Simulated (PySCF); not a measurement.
Bonds: Cu1-N2 1.906 Å, Cu1-N13 1.818 Å, N2-C3 1.343 Å, N2-C7 1.343 Å, C3-C4 1.389 Å, C4-C5 1.393 Å, C5-C6 1.393 Å, C6-C7 1.389 Å. C3 carries H8; C4 carries H9; C5 carries H10; C6 carries H11; C7 carries H12; N13 carries H14, H15.

Geometry: PBE0-D3(BJ)/def2-SVP; GIAO shifts from PySCF 2.14.0 with density-fitted response routines, gas phase, non-relativistic, averaged over equivalent atoms.

At PBE0/pcSseg-1 (pcSseg-2 on Cu) (227 basis functions, 67 s wall time on 1 thread of an Arm Neoverse V1, shared host):
```
  atoms  δ (ppm)
     N2    290.4
    N13    -36.7
  C3/C7    154.9
     C5    142.3
  C4/C6    130.7
 H8/H12     8.63
    H10     7.73
 H9/H11     7.37
H14/H15    -2.07
```

Shifts are taken against calculated references (same method and geometry level): NH3 for $^{15}$N (σref 265.67); $^{13}$C (σref 184.41) and $^{1}$H (σref 31.27) vs TMS.

What do these become at B3LYP/pcSseg-1 (pcSseg-2 on Cu)?

Results:


```csv
atoms,δ at B3LYP/pcSseg-1 (pcSseg-2 on Cu),change
N2,295.7,+5.3
N13,-33.9,+2.8
C3/C7,155.2,+0.3
C5,142.1,-0.2
C4/C6,131.3,+0.6
H8/H12,8.50,-0.13
H10,7.55,-0.18
H9/H11,7.21,-0.16
H14/H15,-1.99,+0.08
```

Referencing at the same level of theory: $^{15}$N (263.54 ppm) vs NH3; TMS for $^{13}$C (179.24 ppm) and $^{1}$H (31.38 ppm).

The largest change is at N2 (nitrogen bonded to 2 C, Cu). Cost: 227 basis functions, 45 s wall time on 1 thread of an Arm Neoverse V1, shared host. The order of the carbon signals is the same at both levels.

Experimental scales use liquid or dissolved standards, which lie at an offset from isolated NH3 (liquid NH3: subtract about 20 ppm). Unscaled 15N shifts of sp2 nitrogen come out 20 to 40 ppm too high even then.
